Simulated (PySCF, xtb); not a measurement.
Al(H)2(F)(HOMe) (CH₆AlFO), SMILES OC.[AlH2][F] (of its parts, which are bonded in the computed structure), neutral, multiplicity 1.

GFN2-xTB (xtb 6.7.1) at its own geometry gives an orbital gap of 6.55 eV and a dipole moment of 5.97 D.

The structure is a stationary point at B3LYP-D3(BJ)/def2-SVP.

Problem. What does PBE0/def2-TZVP run with PySCF give? (Estimate from the structure and the level; the computed values follow.)

Solution. gap 7.50 eV (levels -7.73 and -0.23 eV), dipole 4.94 D.
